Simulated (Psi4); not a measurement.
Here is a job for Psi4.
```
memory 2 GB

molecule {
0 2
C    -1.19243168   -0.16784419    0.12828578
Si    0.66435470    0.08504505   -0.14296576
H    -1.77784666    0.57243506   -0.41016203
H    -1.51335466   -1.15062903   -0.20606812
H    -1.44525161   -0.08155527    1.18441817
H     1.11180308    1.43180120    0.19041623
H     1.47827415   -0.95561745    0.47320178
}

set {
  basis sto-3g
  reference uks
}

energy('pbe0')
print_variables()
```

Q: What is the computed number of basis functions (PBE0/STO-3G in Psi4)?

A: 19

Q: What is the computed dipole moment (PBE0/STO-3G)?

A: 0.25 D

Q: Estimate the total energy that PBE0/STO-3G returns for this input.

A: -326.5419 Eh

These values belong to the state on which the SCF converged, which isn't shown to be the lowest.
